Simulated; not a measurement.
Species: Am+. Configuration: [Rn] 5f7 7s1. Calculated with a radial shooting solver on a logarithmic mesh with Libxc functionals: Dirac Kohn-Sham, LDA (Slater exchange, Perdew-Wang correlation), spin-unpolarised, spherical densities, finite nucleus; open shells fill j = l - 1/2 first; Fermi nuclear charge, rms radius 5.9048 fm. Some entries of the table are withheld. Estimate them.

| orbital | occ. | eigenvalue (eV) | <r> (bohr) | <1/r> (bohr^-1) |
|---|---|---|---|---|
| 1s1/2 | 2 | -124992.2 | 0.01303 | 129.7 |
| 2s1/2 | 2 | -23638.83 | 0.05383 | 33.04 |
| 2p1/2 | 2 | -22855.60 | 0.04334 | 33.06 |
| 2p3/2 | 4 | -18366.14 | 0.05399 | 23.65 |
| 3s1/2 | 2 | -6031.687 | 0.1403 | 11.98 |
| 3p1/2 | 2 | -5667.110 | 0.1315 | 11.91 |
| 3p3/2 | 4 | -4624.149 | 0.1506 | 9.412 |
| 3d3/2 | 4 | -4039.615 | 0.1295 | 9.319 |
| 3d5/2 | 6 | -3831.652 | 0.1351 | 8.833 |
| 4s1/2 | 2 | -1567.582 | 0.3041 | 5.144 |
| 4p1/2 | 2 | -1400.309 | 0.3016 | 5.041 |
| 4p3/2 | 4 | -1123.730 | 0.3390 | 4.180 |
| 4d3/2 | 4 | -855.6365 | (1) | 4.006 |
| 4d5/2 | 6 | -805.2832 | (2) | 3.834 |
| 4f5/2 | 6 | (3) | 0.3314 | 3.581 |
| 4f7/2 | 8 | (4) | 0.3368 | 3.517 |
| 5s1/2 | 2 | -356.4729 | 0.6268 | 2.311 |
| 5p1/2 | 2 | -289.5228 | 0.6490 | 2.201 |
| 5p3/2 | 4 | -221.1048 | 0.7294 | 1.875 |
| 5d3/2 | 4 | -122.5529 | 0.8096 | 1.653 |
| 5d5/2 | 6 | -112.3846 | 0.8380 | 1.586 |
| 6s1/2 | 2 | -56.7821 | 1.391 | 0.9623 |
| 6p1/2 | 2 | -37.3854 | 1.558 | 0.8490 |
| 6p3/2 | 4 | -26.7608 | 1.823 | 0.7077 |
| 7s1/2 | 1 | -9.2923 | 3.691 | 0.3393 |
| 5f5/2 | 6 | -9.2605 | 1.335 | 1.023 |
| 5f7/2 | 1 | -8.1120 | 1.392 | 0.9870 |

Answer. 
(1) 4d3/2 <r> (bohr): 0.3343
(2) 4d5/2 <r> (bohr): 0.3453
(3) 4f5/2 eigenvalue (eV): -452.0199
(4) 4f7/2 eigenvalue (eV): -438.5336

The calculation behind this needed 0.21 s on one thread (processor not recorded).
